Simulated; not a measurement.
The numbers below are computed, except where a source is named.
All-electron atom: Cf XV in [Hg] 5f3 6p1. Code: a radial shooting solver on a logarithmic mesh with Libxc functionals. Model: scalar-relativistic Kohn-Sham, PBE, spin-polarised, spherical densities, finite nucleus; open shells are filled with parallel spins first (spin-orbit coupling, left out, can overturn this in heavy ions); Fermi nuclear charge, rms radius 5.84 fm (estimated from 0.836 A^(1/3) + 0.57 fm).

Unscreened Slater integrals over Kohn-Sham orbitals (cm^-1). They are taken over the spin-up orbitals.

F0(6p,6p): 153820
F2(6p,6p): 84719
F0(6p,5f): 174590
F2(6p,5f): 77576
G2(6p,5f): 38759
G4(6p,5f): 31698
F0(6p,6s): 162570
G1(6p,6s): 103710
F0(6p,5d): 182090
F2(6p,5d): 69472
G1(6p,5d): 20226
G3(6p,5d): 20379
F0(5f,5f): 220950
F2(5f,5f): 115180
F4(5f,5f): 77559
F6(5f,5f): 57898
F0(5f,6s): 190700
G3(5f,6s): 51691
F0(5f,5d): 239650
F2(5f,5d): 122670
F4(5f,5d): 82180
G1(5f,5d): 151250
G3(5f,5d): 95449
G5(5f,5d): 68954
F0(6s,6s): 174150
F0(6s,5d): 200700
G2(6s,5d): 35580
F0(5d,5d): 265260
F2(5d,5d): 141190
F4(5d,5d): 96940

Derived for the open shells (J is the average intra-shell exchange parameter used in DFT+U). 5f: F4/F2 = 0.673, F6/F2 = 0.503, J = (286 F2 + 195 F4 + 250 F6)/6435 = 9719 cm^-1. 6p: J = F2/5 = 16940 cm^-1.

Timing: the run behind this took 0.34 s of wall time on one thread (processor not recorded).
